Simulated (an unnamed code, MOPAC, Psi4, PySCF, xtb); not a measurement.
Lewis adduct: BFH2 (SMILES BF) (first 4 atoms) with NH3 (SMILES N); geometry from B3LYP-D3(BJ)/def2-TZVP, rigid monomers moved along the line of their centres of mass till B1···N5 is 2.31 Å.
(charge 0, multiplicity 1):
```xyz
8

B     -0.1265    -0.3731     1.4373
F      0.9369     0.3792     0.9221
H     -1.2210     0.0935     1.2095
H     -0.0257    -1.5662     1.2531
N     -0.0737    -0.2741     3.7469
H     -0.1239     0.7093     4.0010
H      0.8335    -0.6297     4.0378
H     -0.7980    -0.7781     4.2505
```

Interaction energies are E(AB) − E(A) − E(B) at the monomers' geometry in the complex; basis-set methods are counterpoise corrected. Rows marked so take none.

Cores are frozen in the correlated methods. CBS(a, b) extrapolates the correlation energy as X⁻³ and adds the Hartree–Fock energy of set b. Rows in 3-21G, 6-31G* carry no dispersion term and start afresh at each structure (6-31G* with six Cartesian d functions). The state reached by PM6 isn't checked.

Programs: unnamed code; MOPAC for PM6 (differences of heats of formation); Psi4 for SAPT; PySCF for 3-21G rows, 6-31G* rows, the dispersion terms; xtb for the GFN methods.

| level | interaction energy (kcal/mol) |
|---|---|
| PM6 | -15.83 |
| GFN1-xTB | -15.45 |
| r2SCAN-D4/def2-TZVPPD | -21.69 |
| B3LYP/3-21G (no counterpoise) | … |
| B3LYP/6-31G* | -20.45 |
| B3LYP-D4/def2-TZVPPD | -20.06 |
| wB97M-V/def2-TZVPPD | -20.21 |
| MP2/CBS(aug-cc-pVDZ, aug-cc-pVTZ) + ΔCCSD(T)/aug-cc-pVDZ | … |
| SAPT0/jun-cc-pV(D+d)Z | -20.36 |

Fill in the missing entries.


- B3LYP/3-21G (no counterpoise), interaction energy (kcal/mol): -32.01
- MP2/CBS(aug-cc-pVDZ, aug-cc-pVTZ) + ΔCCSD(T)/aug-cc-pVDZ, interaction energy (kcal/mol): -19.29
